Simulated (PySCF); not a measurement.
**Finite-field polarisability of Ga⁺ (gallium, charge +1)**

[Ar] 3d10 4s2, closed-shell 1S. All numbers are calculated (PySCF 2.14, scalar relativity through the core potential, in aug-cc-pVQZ-PP with one added diffuse shell each of s, p, d, f, g type with ECP10MDF (8s7p6d4f3g, 114 functions)). Frozen: 3s2 3p6 3d10. Energy changes in a uniform field (μhartree):

| axis | F (au) | HF | MP2 | CCSD | CCSD(T) |
| --- | --- | --- | --- | --- | --- |
| x | 0.0031 | -101.847 | -98.594 | -96.144 | -96.144 |
| x | 0.0062 | -407.483 | -394.469 | -384.674 | -384.674 |

(1) Derive α along x at CCSD(T) from the two fields.

(2) And the mean polarisability at each level?

The same two fields give the second hyperpolarisability, to two digits from the fit; its basis error is larger: HF 2100, MP2 2000, CCSD 2100, CCSD(T) 2100 au.

Results:

(1) With ΔE = −αF²/2 − γF⁴/24, α = −(16 ΔE(F) − ΔE(2F))/(6F²) = 20.01 bohr³.

(2) HF 21.19, MP2 20.52, CCSD 20.01, CCSD(T) 20.01 bohr³.
